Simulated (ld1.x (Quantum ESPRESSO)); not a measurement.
## neptunium: ultrasoft pseudisation with PBE, scalar-relativistic reference atom.

neptunium, ultrasoft, made with ld1.x (Quantum ESPRESSO) 7.5 (PBE, scalar-relativistic). Core [Xe] 4f14 5d10, reference 5f5 6s2 6p6 6d0 7s2 7p0. Waves: 6s (bound): rcut 1.85, rcutus 1.95 bohr; 7s (bound): rcut 1.85, rcutus 1.95 bohr; 6p (bound): rcut 2.55, rcutus 2.70 bohr; 7p (bound, empty): rcut 2.55, rcutus 2.70 bohr; 6d (bound, empty): rcut 3.15, rcutus 3.45 bohr; 6d channel at 3.25 Ry: rcut 3.15, rcutus 3.45 bohr; 5f (bound): rcut 1.15, rcutus 1.50 bohr; 5f channel at 0.4 Ry: rcut 1.15, rcutus 1.50 bohr. Local part: all-electron potential smoothed inside 2.55 bohr (lloc = -1). Core correction: Bessel-smoothed model core inside 1.25 bohr. Augmentation charge: built from norm-conserving waves at rcut, not smoothed further.

All-electron outer shells of the reference configuration (PBE, scalar-relativistic, ld1.x):

| shell | level (eV) | outermost node (bohr) | outermost maximum (bohr) |
| --- | --- | --- | --- |
| 5p | -213.22 | 0.40 | 0.69 |
| 5d | -100.71 | 0.42 | 0.78 |
| 6s | -47.19 | 0.76 | 1.32 |
| 6p | -21.87 | 0.87 | 1.60 |
| 7s | -3.83 | 1.73 | 3.55 |
| 6d | -1.46 | 1.05 | 2.50 |
| 5f | -1.40 | 0.43 | 1.03 |
| 7p | -0.99 | 2.22 | 5.17 |

**Question.** Does the generator finish with these settings?

**Answer.** Yes, a potential is produced.

**Question.** Is the overlap operator S = 1 + Σ q|β⟩⟨β| positive definite (Bessel basis up to 400 Ry)?

**Answer.** Yes: its lowest eigenvalue is 0.10 (s channel).

Its largest configuration-test error is -99 meV (5f4 6s2 6p6 6d1 7s2 7p0). Test run stopped at test 2 of 7 (negative rho).

An occupied level of the Bessel-basis test differs from the generator's by 0.62 Ry, so cutoffs and ghosts were not judged. The potential misses its own reference levels by up to 0.9 eV.

Run time: the run behind this needed 2.3 s of wall time on one thread (processor not recorded).
